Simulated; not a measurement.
`N[SiH](O)F`. Total charge 0; spin multiplicity 1.

```xyz
8

N    -0.938    0.619    0.379
Si    0.214   -0.549   -0.064
O     1.364    0.108   -1.012
F     0.794   -1.077    1.325
H    -1.459    0.526    1.235
H    -1.445    1.147   -0.312
H    -0.249   -1.731   -0.811
H     1.719    0.957   -0.740
```

Problem. What are the harmonic wavenumbers in cm⁻¹ at PBE0-D4/def2-TZVP (finite differences of forces, unscaled)? (Estimate.)

Solution. The calculation gave: 192, 257, 297, 359, 387, 406, 763, 793, 825, 851, 913, 938, 992, 1579, 2281, 3617, 3712, 3910.

Problem. Is this a minimum?

Solution. Yes, all 18 modes are real.

Problem. Give the ideal-gas thermochemistry at 298.15 K and 1 bar (rigid rotor, harmonic oscillator; point group C1, symmetry number 1).

Solution. Zero-point energy 138.0 kJ/mol; H(298) − E = 155.5 kJ/mol; entropy 308.4 J/(mol·K), of which translation 163.7, rotation 104.6, vibration 40.0; G(298) − E = 63.6 kJ/mol.

Wall-clock times of runs on this molecule (8 atoms): PBE0-D4/def2-TZVP relaxation, 38 s; PBE0-D4/def2-TZVP vibrational analysis, 80 s. They ran on 2 threads of AMD EPYC 7R13. The hosts were shared with other jobs. The program was a development build.
